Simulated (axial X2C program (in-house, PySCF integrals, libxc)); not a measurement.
## Potential curves of NhH, with spin–orbit coupling

Computed with an axial X2C code built on PySCF integrals. Two-component (2c) means X2C with spin–orbit coupling and atomic mean-field two-electron Coulomb and Gaunt terms. Basis: Nh dyall-cv3z [14s16p11d8f1g], H dyall-v3z [6s2p1d] (cores contracted in-house); Gaussian nuclei, density fitting, unrestricted open shells. Masses: Nh 286 u (mass number), H 1.008 u.

State: Ω = 0 (closed shell). Energies in eV from the fragments at the same level (Nh + H). Fits are polynomials in 1 − R0/R over 0.85 to 1.23 times the lowest point R0.

| R (Å) | CCSD(T) | CCSD | HF | MP2 |
| --- | --- | --- | --- | --- |
| 1.5364 |  |  | -0.2458 | -0.9832 |
| 1.6071 | -1.3152 | -1.2770 | -0.3937 | -1.1640 |
| 1.6600 | -1.4005 | -1.3578 | -0.4450 | -1.2404 |
| 1.7130 | -1.4489 | -1.4014 | -0.4586 | -1.2792 |
| 1.7660 | -1.4686 | -1.4163 | -0.4431 | -1.2886 |
| 1.8278 | -1.4639 | -1.4059 | -0.3974 | -1.2712 |
| 1.8896 | -1.4368 | -1.3729 | -0.3295 | -1.2304 |
| 1.9691 | -1.3779 | -1.3062 | -0.2190 | -1.1526 |
| 2.0662 |  |  | -0.0605 | -1.0302 |
| 2.2075 |  |  | 0.1961 | -0.8185 |

Correlated methods: 14 electrons correlated (number of frozen shells: Nh 6 s, 5 p, 3 d, 2 f; H none), 182 virtual spin orbitals or spinors in MP2.

One determinant describes the state; a PBE0 search over occupations chose it and may have missed a lower one. The closed shell is kept restricted, so the energy runs too high when the bond is stretched far. Dissociation energies refer to the lowest single-determinant-based atoms at the same level and basis. CCSD and (T) use frozen natural virtuals with an MP2 correction for the truncation; (T) itself is uncorrected, so its De runs slightly low. Coupled cluster ran on the points near the minimum only. MP2 and coupled cluster on one determinant become unreliable at the stretched end.

(1) Fit the CCSD(T) curve near its minimum: give the equilibrium distance, the harmonic wavenumber and the well depth.

(2) What are Re, ωe and De at the CCSD level?

(3) What are Re, ωe and De at the HF level?

(4) Fit the MP2 curve near its minimum: give the equilibrium distance, the harmonic wavenumber and the well depth.

## Answers

(1) At CCSD(T), 2c: Re = 1.785 Å, ωe ≈ 1390 cm⁻¹, De = 1.47 eV to Nh + H; Be follows as 5.27 cm⁻¹.

(2) At CCSD, 2c: Re = 1.773 Å, ωe ≈ 1440 cm⁻¹, De = 1.42 eV to Nh + H; Be follows as 5.34 cm⁻¹.

(3) At HF, 2c: Re = 1.709 Å, ωe ≈ 1690 cm⁻¹, De = 0.46 eV to Nh + H; Be follows as 5.75 cm⁻¹.

(4) At MP2, 2c: Re = 1.759 Å, ωe ≈ 1500 cm⁻¹, De = 1.29 eV to Nh + H; Be follows as 5.42 cm⁻¹.

Cost: 3 timed runs behind this (inputs of 2 atoms) took 3.6 to 65 s of wall time each, on one thread of Intel Xeon at 2.3 GHz. The hosts were shared with other jobs, which can slow a run.
